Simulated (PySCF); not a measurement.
## C2H9ClGeSi

The system: C2H9ClGeSi, a small molecule; neutral, singlet. The structure, one conformer, was relaxed in the gas phase by PBE0-D3(BJ)/def2-SVP. No frequency run checks that it is a minimum.

SMILES: [SiH3]C[CH](Cl)[GeH3]

| atom | x (Å) | y (Å) | z (Å) |
| --- | --- | --- | --- |
| C1 | -1.174 | -0.336 | -0.233 |
| C2 | -0.395 | 0.960 | -0.121 |
| Si3 | 1.405 | 0.881 | -0.715 |
| Ge4 | -0.515 | -1.829 | 0.884 |
| Cl5 | -2.902 | -0.066 | 0.246 |
| H6 | -1.218 | -0.672 | -1.279 |
| H7 | -0.397 | 1.319 | 0.922 |
| H8 | -0.898 | 1.742 | -0.716 |
| H9 | 1.483 | 0.171 | -2.029 |
| H10 | 1.916 | 2.275 | -0.878 |
| H11 | 2.271 | 0.162 | 0.268 |
| H12 | -1.512 | -2.992 | 0.796 |
| H13 | 0.866 | -2.288 | 0.369 |
| H14 | -0.385 | -1.326 | 2.331 |

Shieldings: GIAO PBE0/pcSseg-1. Shifts are against computed references at the same level: C TMS (σ 184.4 ppm), H TMS (σ 31.27 ppm), Si TMS (σ 352.0 ppm). Core levels by delta-SCF with SCAN, pcX-2 on the ionised atom and pcseg-1 elsewhere, spin-free X2C (2p3/2 is the spin-free 2p value less a third of a first-order spin-orbit splitting); from the vacuum level, for chosen atoms.

**Question.** Give the NMR and core-level values of the distinct atoms.

**Answer.** 
| atoms | bonded to | σ (ppm) | δ (ppm) | core level (eV) |
| --- | --- | --- | --- | --- |
| C1 | 1 C + 1 Cl + 1 Ge + 1 H | 134.6 | 49.8 | 1s 291.89 |
| C2 | 1 C + 1 Si + 2 H | 163.7 | 20.7 | 1s 290.67 |
| Si3 | 1 C + 3 H | 420.2 | -68.2 | 2p3/2 106.90 |
| Ge4 | 1 C + 3 H | 1528.5 | - | - |
| Cl5 | 1 C | 741.3 | - | 2p3/2 205.52 |
| H6 | 1 C | 27.76 | 3.51 | - |
| H7 | 1 C | 29.89 | 1.38 | - |
| H8 | 1 C | 29.61 | 1.66 | - |
| H9 H10 H11 | 1 Si | 27.40 | 3.86 | - |
| H12 H13 H14 | 1 Ge | 27.18 | 4.09 | - |

Values are those of this one static structure, with the three H of a rotating XH3 group averaged; atoms that internal rotation interchanges would show their mean in an NMR spectrum.

**Question.** Which of C1, C2 holds its core electrons tightest, and by how much against the loosest?

**Answer.** C1 (bonded to 1 C + 1 Cl + 1 Ge + 1 H), by 1.22 eV over C2 (bonded to 1 C + 1 Si + 2 H).

**Question.** By CAM-B3LYP/def2-SVPD (TDDFT singlets, Tamm-Dancoff triplets, ionisation by delta-SCF), where does absorption start, and what does vertical ionisation take?

**Answer.** The lowest singlet lies at 6.61 eV (f 0.015), the strongest of the first 6 at 7.97 eV (f 0.063), the lowest triplet at 5.95 eV; vertical ionisation takes 10.12 eV.

Shieldings and excitations lack spin-orbit coupling, which matters at and next to atoms heavier than Zn.

Timing: 3 timed runs behind this (inputs of 14 atoms) took 24 s to 2.6 min of wall time each, on one thread of Arm Neoverse V1. Among them: PBE0/pcSseg-1 NMR shielding, 24 s; TDDFT CAM-B3LYP/def2-SVPD, 2.6 min. This isn't a like-for-like benchmark. The hosts were shared, so the times are rough.
